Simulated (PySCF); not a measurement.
## Relativistic effects on the NMR shieldings of SMILES [GaH2-]([NH3+])[F], FGaH$_{5}$N

Geometry:
```
atom   x (Å)   y (Å)   z (Å)
  N1   1.023   0.027   0.030
 Ga2  -1.099  -0.185   0.028
  F3  -1.281   1.399  -0.781
  H4   1.554  -0.735   0.451
  H5   1.336   0.140  -0.934
  H6   1.257   0.889   0.524
  H7  -1.432  -0.144   1.566
  H8  -1.303  -1.411  -0.938
```

Method: GIAO shieldings at PBE0/pcJ-1 (dyall-v2z on Ga), no solvent, finite nuclei, PBE0-D3(BJ)/def2-SVP geometry; PySCF integrals, density fitting.

Equivalent atoms are averaged.

Isotropic shieldings, without relativity:
| atoms | σ (ppm) |
| --- | --- |
| Ga2 | 1525 |
| F3 | 392.7 |
| N1 | 234.7 |
| H4/H5/H6 | 29.68 |
| H7/H8 | 26.60 |

Q: Give the shieldings of the two-component calculation and the changes.

A: 
```
   atoms  place against the nearest atom past Zn  scalar change  spin change  σ, full (ppm)
     Ga2                                  itself              0         +181           1705
      F3                                  bonded           -5.3         +6.1          393.5
      N1                                  bonded           -0.6         +3.2          237.3
H4/H5/H6                            2 bonds away          -0.01        +0.01          29.69
   H7/H8                                  bonded          -0.22        -0.74          25.64
```

Scalar change: spin-free X2C less non-relativistic. Spin change: spin–orbit X2C less spin-free X2C; at a heavy nucleus it also holds the spin-dependent field terms, which shield all compounds of the element alike (a few ppm at F already). Among H and C the largest spin change is at H7/H8 (bonded): deshielded by 0.74 ppm, so its chemical shift rises against a spin-free estimate.

Q: How much does spin–orbit coupling lower the total energy, and what happens to the HOMO–LUMO gap?

A: With screened-nuclear spin–orbit coupling the energy falls by 0.9 eV, nearly all of it in the cores of the heavy atoms; the gap stays at 7.85 eV.

Time and hardware: 3 timed runs behind this (PBE0/pcJ-1 Ga:dyall-v2z NMR shielding; inputs of 8 atoms) took 14 to 40 s of wall time each, on one thread of Intel Xeon Platinum 8488C. The hosts were shared with other jobs, which can slow a run.
